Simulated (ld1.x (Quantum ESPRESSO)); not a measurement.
radium: PAW pseudisation with PBE, fully relativistic reference atom.

```json
{
 "Element": "radium",
 "Generator": "ld1.x (Quantum ESPRESSO) 7.5",
 "Type": "PAW",
 "Functional": "PBE",
 "Relativity": "fully relativistic",
 "Frozen core": "[Rn]",
 "Valence charge": "2",
 "Reference configuration": "6d0 7s2 7p0",
 "Partial waves": "7s (bound): rcut 3.40, rcutus 4.25 bohr; 7s channel at 1.35 Ry: rcut 3.40, rcutus 4.25 bohr; 7p (bound, empty): rcut 4.20, rcutus 4.50 bohr; 7p channel at 0.35 Ry: rcut 4.20, rcutus 4.50 bohr; 6d (bound, empty): rcut 3.20, rcutus 3.70 bohr; 6d channel at 3.55 Ry: rcut 3.20, rcutus 3.70 bohr",
 "Local potential": "all-electron potential smoothed inside 2.95 bohr (lloc = -1)",
 "Core correction": "a·sin(br)/r model core inside 3.75 bohr",
 "Augmentation charge": "PSQ, inside the norm-conserving radii"
}
```

Open shells are filled in proportion to 2j + 1 (rel_dist='average').

**Question.** Does this generation succeed?

**Answer.** No. ld1.x (Quantum ESPRESSO) 7.5 stopped with "new_paw_hamiltonian: negative rho": the spherical valence density built from the smooth waves and the augmentation charge turned negative at some radius.

Timing: the run behind this lasted 0.23 s of wall time on one thread (processor not recorded).
